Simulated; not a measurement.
trans-Ti(THF)2Br4 (C8H16Br4O2Ti). Charge 0, multiplicity 1. Geometry PBE-D4/def2-SVP, basis def2-TZVP.

Cartesian coordinates in Å:
```
Br 1.1588 -0.2858 2.1634
Br -1.1550 0.2928 -2.1678
Br -1.8403 1.2094 1.1416
Br 1.8371 -1.2164 -1.1434
C -1.5449 -2.2557 1.5778
C -2.4379 -3.4345 1.2180
C -1.7159 -4.0338 0.0029
C -1.2683 -2.7917 -0.7540
C 2.4149 2.0338 0.0246
C 2.7444 3.3586 -0.6484
C 1.4094 4.1114 -0.5614
C 0.3981 3.0129 -0.8554
O -1.0041 -1.8013 0.2935
O 1.0039 1.8006 -0.2973
Ti 0.0000 -0.0005 -0.0018
H -2.0640 -1.3912 2.0356
H -0.6797 -2.5355 2.2152
H -2.5432 -4.1440 2.0616
H -3.4521 -3.0828 0.9357
H -0.8373 -4.6306 0.3252
H -2.3632 -4.6836 -0.6177
H -0.3339 -2.9041 -1.3377
H -2.0560 -2.3682 -1.4124
H 2.9820 1.1590 -0.3492
H 2.4950 2.0687 1.1316
H 3.5787 3.8815 -0.1419
H 3.0329 3.1961 -1.7078
H 1.2557 4.5181 0.4599
H 1.3284 4.9495 -1.2805
H -0.5892 3.1356 -0.3692
H 0.2457 2.8320 -1.9406
```

```csv
run,HOMO (eV),LUMO (eV)
A,-6.76,-3.25
B,-5.56,-3.91
C,-5.87,-4.01
D,-5.74,-4.12
```

Single mean-field runs in def2-TZVP are fitted with def2-universal-jkfit.

The runs used LDA (SPW92), PBE, PBE0, r2SCAN. Estimate which is which.

A PBE0 (25 % exact exchange); B PBE (0 % exact exchange); C r2SCAN (0 % exact exchange); D LDA (SPW92) (0 % exact exchange). Exact exchange lowers occupied and raises empty levels; among semilocal functionals meta-GGAs tend to open the gap a little, and such runs are hard to tell apart. The gap grows from 1.62 eV (LDA (SPW92)) to 3.51 eV (PBE0).

Run times: 4 timed runs behind this (inputs of 31 atoms) needed 3.7 to 5 s of wall time each, on one NVIDIA H100 GPU, with 2 threads of AMD EPYC 7R13. Among them: PBE-D4/def2-TZVP single point, 5 s. Launch command: `dft run in.yaml --threads 2 --pin off --events-out ev --progress --plain --max-ram 22528MiB --backend cuda --devices 0, --max-vram 18GiB`. The hosts and some GPUs were shared with other jobs. The program was a development build.
